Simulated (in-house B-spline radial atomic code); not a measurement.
**Response and correlation of Lr LXXXVI (Lr85+)**

Closed shell [Ne] 3s2 3p6. Computed with an all-electron radial atomic-structure program (B-spline basis): Dirac-Hartree-Fock, relativistic RPA (time-dependent Dirac-Hartree-Fock) for the response and second-order many-body perturbation theory for correlation, no-pair Dirac-Coulomb Hamiltonian, finite nucleus.

Command:
```bash
python run_mb.py task.json out
```
Settings (nuclear radius in fm, box in bohr, cutoff in hartree):
```
basis_form          2
Z                   103
core_configuration  [Ne] 3s2 3p6
rms_radius          5.94651
mass_number         266
speed_of_light      137.036
box_radius          1.275
lmax                7
intervals           53
virtual_cutoff      265225.0
```

Time taken, with all properties: 1.5 s on 1 thread of Intel(R) Xeon(R) Platinum 8488C, on a shared host.

```tsv
multipole (bohr³, bohr⁵, bohr⁷)	uncoupled	coupled RPA
dipole	0.00081723	0.00081782
quadrupole	5.2248e-06	?
octupole	2.1826e-07	2.6225e-07
```

(1) What is the coupled quadrupole polarisability?

(2) Which subshells carry the dipole polarisability?

(3) What does the dipole shielding factor come to?

Dipole polarisability at imaginary frequency:

| u (Eh) | α(iu) (bohr³) |
| --- | --- |
| 0 | 0.0008178 |
| 39.9 | 0.0003847 |
| 120 | 0.0001421 |
| 239 | 6.987e-05 |
| 399 | 3.799e-05 |
| 798 | 1.46e-05 |
| 1600 | 4.79e-06 |
| 3990 | 9.15e-07 |

(4) What dispersion coefficients follow for two such ions (the dispersion part alone)?

Lowest J = 1 odd-parity excitations:

```csv
energy (eV),oscillator strength,leading channel,weight
394.16,0.0143,3p3/2 → d3/2,0.994
818.58,0.497,3p3/2 → d5/2,0.992
2294.5,0.809,3p1/2 → d3/2,0.999
4932.4,0.515,3p3/2 → s1/2,1.0
5971.8,0.154,3p3/2 → d3/2,0.997
6123.1,1.63,3p3/2 → d5/2,0.998
6789.5,0.0662,3p1/2 → s1/2,0.999
7306.8,0.277,3s1/2 → p1/2,0.998
```

Second-order correlation energy by the highest angular momentum of the excited pair (hartree): s -0.04404, p -0.2512, d -0.6825, f -0.1385, g -0.05206, h -0.01888, i -0.00847, k -0.004346.

(5) What is the second-order correlation energy at the partial-wave limit?

Results:

(1) 5.3359e-06 atomic units, +2 % against the uncoupled value.

(2) 3p3/2 86.6 %, 3p1/2 12.0 %, 3s1/2 0.8 %.

(3) The dipole shielding factor is 0.175, against the exact N/Z = 18/103 = 0.175 of the non-relativistic theorem.

(4) C6 = (3/π)∫α(iu)²du = 2.082e-05 hartree·bohr⁶ and C8 = 1.267e-06 hartree·bohr⁸.

(5) The listed waves sum to -1.2 hartree; extrapolating the increments as (l + 1/2)⁻⁴ gives -1.2089 hartree, -1.83 eV per electron.
